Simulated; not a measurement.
Basis sets compared for ZrCp2(OH)2 (C₁₀H₁₂O₂Zr). Total charge 0; singlet. Geometry r2SCAN-D4/def2-SVP. The program on 4 threads of Arm Neoverse V1 on a shared host; times are rough, and most runs start from earlier orbitals.

```tsv
atom	x (Å)	y (Å)	z (Å)
Zr1	-0.2320	0.2333	-0.4033
C2	2.0162	-0.7864	0.2463
C3	2.2914	0.1289	-0.7980
C4	1.6886	-0.3651	-1.9871
C5	1.0505	-1.5921	-1.6768
C6	1.2346	-1.8492	-0.2937
H7	2.3478	-0.6979	1.2815
H8	2.8338	1.0697	-0.7057
H9	1.6967	0.1345	-2.9561
H10	0.4902	-2.2219	-2.3687
H11	0.8618	-2.7180	0.2513
C12	-2.2503	0.9073	1.0213
C13	-1.1702	1.6970	1.4884
C14	-0.2106	0.8319	2.0752
C15	-0.7168	-0.4981	1.9940
C16	-1.9715	-0.4499	1.3398
H17	-3.1294	1.2641	0.4842
H18	-1.0732	2.7791	1.3941
H19	0.7348	1.1363	2.5269
H20	-0.2249	-1.3941	2.3745
H21	-2.6006	-1.3031	1.0860
O22	0.1152	2.0367	-1.1882
H23	-0.5185	2.7593	-1.1115
O24	-1.7041	-0.4375	-1.5744
H25	-1.5597	-0.6648	-2.5001
```

In the def2 sets Zr takes a core potential; there is no spin–orbit coupling.

Binding counts from free atoms (Zr triplet, C triplet, H doublet, O triplet) in the same basis, without a counterpoise term.

```json
{"level": "PBE-D4/def2-SVP", "functions": "259", "energy (Eh)": "-584.9477", "HOMO (eV)": "-5.53", "LUMO (eV)": "-1.15", "binding per atom (eV)": "–", "wall time": "7 s"}
{"level": "PBE0-D4/def2-SVP", "functions": "259", "energy (Eh)": "-584.9644", "HOMO (eV)": "-6.61", "LUMO (eV)": "-0.29", "binding per atom (eV)": "5.04", "wall time": "13 s"}
```

Problem. Estimate the rows for PBE-D4/def2-TZVP (with forces), PBE0-D4/def2-TZVP.

Solution. 
```json
{"level": "PBE-D4/def2-TZVP (with forces)", "functions": "484", "energy (Eh)": "-585.5476", "HOMO (eV)": "-5.57", "LUMO (eV)": "-1.27", "binding per atom (eV)": "–", "wall time": "17 s"}
{"level": "PBE0-D4/def2-TZVP", "functions": "484", "energy (Eh)": "-585.5598", "HOMO (eV)": "-6.59", "LUMO (eV)": "-0.37", "binding per atom (eV)": "4.98", "wall time": "31 s"}
```
